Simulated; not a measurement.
Pulling on the O5–H6 bond in BFH4O (SMILES BF.O) (multiplicity 1 held, fragments rigid). Energies count from the point at 0.968 Å.
Geometry at that point (charge 0, multiplicity 1):
```xyz
7

B     -0.697     0.242     0.153
H     -0.933     0.391     1.321
H     -1.550    -0.179    -0.580
F      0.157     1.168    -0.401
O      0.346    -1.196     0.246
H      1.124    -0.971     0.776
H      0.663    -1.398    -0.646
```

Signs of static correlation in cc-pVDZ, with CASSCF(4,3), from runs.

```
R (Å)  T1 of restricted CCSD  ⟨S²⟩ of UHF  largest double amplitude of restricted CCSD  weight of the CASSCF reference in MRCISD  CASSCF natural occupations
-----  ---------------------  -----------  -------------------------------------------  ----------------------------------------  --------------------------
0.774                  0.011        0.000                                        0.025                                     0.904              2.00 1.99 0.01
0.871                  0.011        0.000                                        0.025                                     0.903              2.00 1.99 0.01
0.968                  0.011        0.000                                        0.027                                     0.903              2.00 1.98 0.02
1.065                  0.011        0.000                                        0.028                                     0.902              2.00 1.97 0.03
1.161                  0.012        0.000                                        0.025                                     0.902              2.00 1.96 0.04
1.307                  0.013        0.000                                        0.033                                     0.902              2.00 1.94 0.07
1.452                  0.014            ?                                            ?                                     0.902              2.00 1.90 0.10
1.694                  0.019        0.688                                        0.106                                     0.902              2.00 1.79 0.21
1.936                  0.028        0.879                                        0.169                                     0.902              2.00 1.64 0.36
2.226                  0.043        0.963                                        0.269                                     0.903              2.00 1.43 0.57
2.613                  0.064        0.996                                        0.382                                     0.903              2.00 1.23 0.77
3.097                  0.082        1.005                                        0.642                                     0.903              2.00 1.10 0.90
```

Q: Complete the blanks.

A: 
- 1.452, ⟨S²⟩ of UHF: 0.188
- 1.452, largest double amplitude of restricted CCSD: 0.048

Doubts at one or more of the structures used: active orbitals that take no part (SC-NEVPT2 on CASSCF(4,3)/cc-pVDZ); a restricted determinant that unrestricted orbitals would lower (R-CCSD(T)/cc-pVDZ); other coupled-cluster roots lie near (R-CCSD(T)/cc-pVDZ); T1 above 0.05 (R-CCSD(T)/cc-pVDZ, U-CCSD(T)/cc-pVDZ); a spin-contaminated determinant (U-CCSD(T)/cc-pVDZ); the program's own flag: other amplitudes (U-CCSD(T)/cc-pVDZ).
